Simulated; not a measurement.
trans-[FeBr2(acac)2]- (C₁₀H₁₄Br₂FeO₄⁻). The state is a sextet with charge -1. Geometry PBE-D4/def2-SVP.

Cartesian coordinates in Å:
```
Br 0.9039 0.1432 2.3144
Br -0.9604 -0.1538 -2.3662
C 0.6152 2.9006 -0.4610
C 1.6210 3.9437 -0.9222
C -0.6481 3.3295 0.0174
C -1.6692 2.4607 0.4764
C -2.9804 3.0576 0.9624
C -0.6198 -2.9128 0.4481
C -1.6039 -3.9627 0.9390
C 0.6566 -3.3280 -0.0063
C 1.6602 -2.4515 -0.4891
C 2.9875 -3.0338 -0.9494
Fe -0.0253 -0.0049 -0.0293
O 1.0087 1.6980 -0.5474
O -1.6022 1.1947 0.5254
O -1.0414 -1.7170 0.4904
O 1.5651 -1.1902 -0.5804
H 1.2439 4.9811 -0.8393
H 2.5480 3.8393 -0.3214
H 1.8983 3.7351 -1.9760
H -0.8498 4.4100 0.0331
H -3.0025 4.1632 0.9111
H -3.1577 2.7332 2.0085
H -3.8113 2.6439 0.3545
H -1.2097 -4.9950 0.8740
H -1.8741 -3.7377 1.9914
H -2.5384 -3.8859 0.3458
H 0.8822 -4.4038 0.0132
H 3.0351 -4.1363 -0.8618
H 3.8044 -2.5808 -0.3507
H 3.1641 -2.7397 -2.0045
```

Single mean-field runs in def2-TZVP are fitted with def2-universal-jkfit. Another isomer (sextet) lies 0.04 eV lower at PBE-D4/def2-SVP; other spin states weren't run for this one.

Estimate the α-spin orbital energies around the gap (eV) with HF/STO-3G, PBE-D4/def2-SVP, r2SCAN-D4/def2-TZVP, PBE0-D4/def2-SVP, PBE0-D4/def2-TZVP.


```tsv
orbital	HF/STO-3G	PBE-D4/def2-SVP	r2SCAN-D4/def2-TZVP	PBE0-D4/def2-SVP	PBE0-D4/def2-TZVP
HOMO−13	-7.58	-4.22	-5.38	-6.58	-6.73
HOMO−12	-7.57	-4.19	-5.25	-6.52	-6.67
HOMO−11	-6.74	-3.41	-4.29	-5.49	-5.73
HOMO−10	-6.63	-3.40	-4.12	-5.28	-5.47
HOMO−9	-5.17	-2.91	-3.51	-4.32	-4.50
HOMO−8	-4.56	-2.56	-3.22	-4.23	-4.47
HOMO−7	-4.41	-1.99	-2.59	-3.61	-3.74
HOMO−6	-2.60	-1.91	-2.55	-3.28	-3.50
HOMO−5	-2.55	-1.86	-2.52	-3.08	-3.41
HOMO−4	-2.51	-1.83	-2.43	-3.08	-3.40
HOMO−3	-2.50	-1.78	-2.38	-3.02	-3.31
HOMO−2	-2.31	-1.67	-2.30	-2.99	-3.24
HOMO−1	-2.18	-1.33	-2.22	-2.98	-3.22
HOMO	-2.14	-1.12	-2.01	-2.87	-3.16
LUMO	9.72	1.46	1.26	2.22	1.98
LUMO+1	9.73	1.46	1.30	2.25	2.03
LUMO+2	13.93	3.58	3.74	4.36	3.76
LUMO+3	14.39	3.90	4.00	4.73	4.02
LUMO+4	14.95	4.33	4.41	5.15	4.40
LUMO+5	16.29	4.34	4.50	5.16	4.41
β HOMO	-2.13	-1.57	-2.15	-2.73	-3.02
β LUMO	9.71	-0.38	-0.56	0.68	0.46
```

Timing: 5 timed runs behind this (inputs of 31 atoms) took 2 to 9.5 s of wall time each (median 5.5 s), on one NVIDIA H100 GPU, with 2 threads of AMD EPYC 7R13. Among them: PBE-D4/def2-SVP single point, 4.7 s; PBE0-D4/def2-SVP single point, 5.5 s; r2SCAN-D4/def2-TZVP single point, 7.5 s; PBE0-D4/def2-TZVP single point, 9.5 s. Launch command: `dft run in.yaml --threads 2 --pin off --events-out ev --progress --plain --max-ram 22528MiB --backend cuda --devices 0, --max-vram 18GiB`. The times give a sense of scale, and aren't a controlled comparison. The hosts and some GPUs were shared, and the program was a development build.
